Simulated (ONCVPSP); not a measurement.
Cu (Z = 29) ONCV: all-electron and pseudo phase curves

* Element: Cu
* Generator: ONCVPSP 4.0.1
* Type: optimised norm-conserving Vanderbilt (ONCV)
* Functional: PBE
* Relativity: scalar-relativistic
* Frozen core: [Ne] 3s2
* Valence charge: 17
* Reference configuration: 3p6 3d10 4s1
* Partial waves: 4s: rc 2.45 bohr, ncon 3, nbas 8, qcut 3.1 1/bohr, 1 projector; 3p: rc 0.75 bohr, ncon 4, nbas 9, qcut 12 1/bohr, 1 projector; 3d: rc 1.55 bohr, ncon 4, nbas 9, qcut 8.8 1/bohr, 2 projectors, debl 2.5 Ha
* Local potential: polynomial inside 0.60 bohr (lpopt 2, dvloc0 0 Ha)
* Core correction: Teter function fitted to the true core (icmod 2), fcfact 0.4

The phase is arctan(r·R′/R) of the radial function R(r), unwrapped; energies in Ha, scanned from -4 to 5 Ha. A pole is an energy at which the radial function vanishes at the test radius. The pseudo phase is shifted by a multiple of π to meet the all-electron one at the reference energy, and phase errors are pseudo minus all-electron; the curves can meet again beyond the range given. Levels narrower than the energy grid can be missing from the lists of poles.

| channel | radius (bohr) | reference energy (Ha) | poles, all-electron | poles, pseudo | unbroken range about the reference energy with phases within 0.05 rad | phase error 1 Ha above the reference energy (rad) |
| --- | --- | --- | --- | --- | --- | --- |
| s | 2.49 | -0.17 | 0.76 | 0.68, 2.80 | below 0.9 | -0.035 |
| p | 0.76 | -2.65 | none | 4.81 | the whole range | -0.000 |
| d | 1.57 | -0.19 | 0.23 | 0.22 | the whole range | -0.000 |

Note: ghosts flagged at negative energy: s at -192.8 eV; no localised positive-energy state flagged. A true bound ghost makes a file unfit for plane-wave use.

Phases in the s channel:

| E (Ha) | all-electron | pseudo |
| --- | --- | --- |
| -3.98 | 1.396 | 1.395 |
| -3.50 | 1.380 | 1.379 |
| -3.02 | 1.359 | 1.358 |
| -2.54 | 1.331 | 1.330 |
| -2.06 | 1.289 | 1.287 |
| -1.58 | 1.218 | 1.215 |
| -1.10 | 1.065 | 1.060 |
| -0.62 | 0.525 | 0.516 |
| -0.14 | -0.958 | -0.958 |
| 0.34 | -1.423 | -1.432 |
| 0.82 | -1.588 | -1.622 |
| 1.30 | -1.712 | -1.881 |
| 1.78 | -1.900 | -3.990 |
| 2.26 | -2.596 | -4.575 |
| 2.74 | -4.124 | -4.700 |
| 3.22 | -4.465 | -4.787 |
| 3.70 | -4.579 | -4.900 |
| 4.18 | -4.641 | -5.203 |
| 4.66 | -4.683 | -6.890 |

Cost: the ONCVPSP run behind this took 3 s of wall time on one thread (processor not recorded).
